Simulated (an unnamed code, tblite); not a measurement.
Species of one formula, C6H8Br2N4Ni (triplet), each relaxed with PBE-D4/def2-SVP in the unnamed code.

The xTB rows come from tblite. Correlated methods freeze 33 core orbitals; core or outer-core shells of Br, Ni are correlated, in sets that lack core-valence functions. Single mean-field runs in def2-TZVP are fitted with def2-universal-jkfit.

Run but left out: HF/STO-3G (A: ⟨S²⟩ 3.55, where a pure state has 2.00).

Other spin states weren't relaxed.

A:

```xyz
21

Br    3.158    0.762    0.633
Br    0.656    0.593   -3.190
C    -1.182    2.006   -0.275
C    -1.711    2.789    0.773
C    -0.692    2.849    1.729
C     0.820   -2.135    0.518
C     0.139   -3.347    0.281
C    -0.373   -3.227   -1.015
N     0.069    1.616    0.031
N     0.346    2.130    1.242
N     0.721   -1.336   -0.561
N    -0.003   -2.008   -1.472
Ni    1.371    0.487   -0.919
H    -1.616    1.708   -1.237
H    -2.699    3.257    0.828
H    -0.632    3.349    2.702
H     1.302    1.937    1.602
H     1.389   -1.790    1.389
H     0.038   -4.203    0.957
H    -0.960   -3.914   -1.635
H    -0.140   -1.523   -2.381
```

B:

Cartesian coordinates in Å:
```
Br -1.2452 0.2564 -2.9199
Br -0.1158 -3.1779 0.1824
C -1.5765 -0.2551 0.2914
C -2.6239 0.2180 2.2522
C -2.9516 1.2090 1.3550
C 1.2578 -0.4290 -0.9324
C 3.1156 0.8383 -1.2624
C 3.4426 -0.1562 -0.3686
N -1.7887 -0.6519 1.5729
N -2.2967 0.8909 0.1779
N 1.7838 0.6405 -1.5837
N 2.2909 -0.9023 -0.1883
Ni -0.5251 -1.1273 -1.0562
H -1.3805 -1.5406 1.8941
H -2.9233 0.0729 3.2945
H -3.5900 2.0903 1.4683
H -2.3373 1.3665 -0.7342
H 1.1989 1.1496 -2.2607
H 3.7226 1.6444 -1.6851
H 4.3880 -0.3791 0.1347
H 2.1544 -1.7575 0.3681
```

Q: Estimate which lies lowest at each level, and how far above it the others are (eV).

A: 
```csv
level,A,B
GFN1-xTB,0.25,0.00
GFN2-xTB,0.00,0.03
HF/def2-TZVP,0.00,0.35
PBE-D4/def2-SVP,0.30,0.00
PBE-D4/def2-TZVP,0.23,0.00
revPBE-D4/def2-TZVP,0.18,0.00
r2SCAN-D4/def2-TZVP,0.07,0.00
PBE0-D4/def2-SVP,0.03,0.00
PBE0-D4/def2-TZVP,0.00,0.00
RPA@PBE/def2-TZVP,0.00,0.04
MP2/def2-TZVP,0.00,0.32
```
Point groups (tolerance 0.1 Å): A C2, B C2v.

Cost (inputs of 21 atoms, on AMD EPYC 7R13): MP2/def2-TZVP single point in the unnamed code (2 runs), 6 to 7.5 s each on one NVIDIA H100 GPU, with 2 threads. The times give a sense of scale. The hosts and some GPUs were shared with other jobs. The unnamed code was a development build.
